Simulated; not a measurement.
`CO[Si]C` + `ClC1=CC=C1` → `CO[Si]Cl` + `CC1=CC=C1` at 400 K and 1 bar (formal exchange of groups at the Si–C bond).

Gas-phase electronic energies from the program, PBE0-D4/def2-TZVP geometries. CCSD(T)/CBS is the MP2 limit (def2-TZVPP, def2-QZVPP) plus CCSD(T) − MP2 in def2-TZVPP, frozen cores. Each species was taken in one conformer, which may not be the lowest.

| species | CCSD(T)/CBS energy (Eh) | H − E (kJ/mol) | S (J/(mol·K)) |
| --- | --- | --- | --- |
| `CO[Si]C` | -443.95718 | 234.1 | 358.7 |
| `ClC1=CC=C1` | -613.64986 | 162.0 | 321.8 |
| `CO[Si]Cl` | -863.93892 | 141.0 | 345.2 |
| `CC1=CC=C1` | -193.73925 | 261.1 | 326.4 |

H − E and S are ideal-gas, rigid-rotor, harmonic terms from PBE0-D4/def2-TZVP, for one conformer and one mirror image of each species. 1 Eh = 2625.50 kJ/mol, R = 8.31446 J/(mol·K).

Q: By hand: ΔE, ΔH, ΔS and ΔG.

A: ΔE = (-863.93892) + (-193.73925) − (-443.95718) − (-613.64986) = -0.07113 Eh = -186.8 kJ/mol. Δ(H − E) = 141.0 + 261.1 − 234.1 − 162.0 = 6.0, so ΔH = -180.8 kJ/mol. ΔS = 345.2 + 326.4 − 358.7 − 321.8 = -8.9 J/(mol·K). ΔG = -180.8 − 400 × (-8.9)/1000 = -177.2 kJ/mol.

Q: By hand: the equilibrium constant, and the temperature at which ΔG would vanish if ΔH and ΔS stayed fixed.

A: log₁₀ K = −ΔG/(RT ln 10) = 23.1. ΔG = 0 at ΔH/ΔS = 20315 K, far beyond where these terms or the molecules hold.

The number of gas molecules stays the same, so ΔS is small and ΔH decides. A doubt of 5 kJ/mol in ΔE shifts log₁₀ K by 0.7 here. Other conformers and mirror images would add mixing entropy, several J/(mol·K) or more a flexible species. Modes under 60 cm⁻¹, often nearly free rotors, make the harmonic entropy too high. These are equilibria of isolated gas molecules and say nothing of rates. Largest T1 diagnostic: 0.014 (customary marks: 0.02 for closed shells, 0.045 for open ones).

Wall times of runs on species here (7 to 11 atoms): PBE0-D4/def2-TZVPP single point (4 runs), 2.6 to 4.1 s each; MP2/def2-QZVPP single point (4 runs), 15 to 43 s each; PBE0-D4/def2-TZVP relaxation (4 runs), 21 to 61 s each; CCSD(T)/def2-TZVPP single point (4 runs), 48 s to 13 min each; PBE0-D4/def2-TZVP vibrational analysis (4 runs), 85 s to 3.8 min each. They ran on 2 threads of Arm Neoverse V1 or Arm Neoverse V2 (where recorded). Some hosts were shared with other jobs. The program was a development build.
